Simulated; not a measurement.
Two structures of CH$_{4}$BFO$_{2}$, singlet, reached by relaxing down either side of one saddle point (PBE0-D4/def2-TZVP). Energies are electronic, without zero-point energy. Program: an electronic-structure code. Basis: def2-TZVPP and def2-QZVPP. Cores are frozen in the correlated methods. Extrapolation: Hartree–Fock as exp(−7.88 √X), correlation as X^−2.97. First:

```
9
angstrom
B -0.7795 0.4567 -0.5835
O -0.0230 -0.5443 -0.0749
C 1.0496 -0.3104 0.8171
O -1.8001 0.1977 -1.4360
H -1.8948 -0.7414 -1.6098
F -0.5510 1.7311 -0.2668
H 0.8566 -0.8447 1.7493
H 1.1734 0.7528 1.0310
H 1.9689 -0.6974 0.3736
```

Second:

```xyz
9
angstrom
B -0.9721 0.8088 -0.9192
O -0.4706 -0.3421 0.1344
C 0.8368 -0.3983 0.7297
O -1.6978 0.3575 -1.8167
H -0.7320 -1.1567 -0.3169
F -0.4049 1.9242 -0.4546
H 0.8319 -1.1508 1.5167
H 1.0190 0.5859 1.1513
H 1.5897 -0.6285 -0.0250
```

**Question.** Which bonds change from the first to the second?

**Answer.** CH₄BFO₂ ([CH3][O][B]([OH])[F]) → CH₄O ([CH3][OH]) + BOF (still joined by a long B–O bond); bonds formed: O2–H5; bonds broken: O4–H5; bonds weakened to dative contacts: B1–O2.

**Question.** Give the saddle point's structure and its height above each. (An estimate is asked for; the value comes from the calculation.)

**Answer.** The calculation gives: 2.435 eV above the first and 0.431 eV above the second (CCSD(T) at an estimated basis limit (MP2 extrapolated from triple and quadruple zeta, plus CCSD(T) − MP2 in triple zeta)).
```csv
atom,x (Å),y (Å),z (Å)
B1,-0.8976,0.7659,-0.7827
O2,-0.5135,-0.2442,0.3033
C3,0.8386,-0.4140,0.7382
O4,-1.4070,0.0115,-1.6848
H5,-0.9138,-0.7924,-0.5922
F6,-0.6196,2.0324,-0.5463
H7,0.8670,-1.2393,1.4474
H8,1.1542,0.5058,1.2289
H9,1.4916,-0.6256,-0.1118
```

T1 diagnostic: at most 0.015.

Labels in which every atom is bracketed show which atoms are joined, not bond orders.

For scale, one of the runs: CCSD(T)/def2-TZVPP, 211 basis functions, launched by `dft run in.yaml --threads 4 --pin off --events-out ev --progress --plain --max-ram 9574MiB`. Hardware: 4 CPU threads of an Intel Xeon, shared host. Wall time 110 s; peak host memory 3.3 GiB.
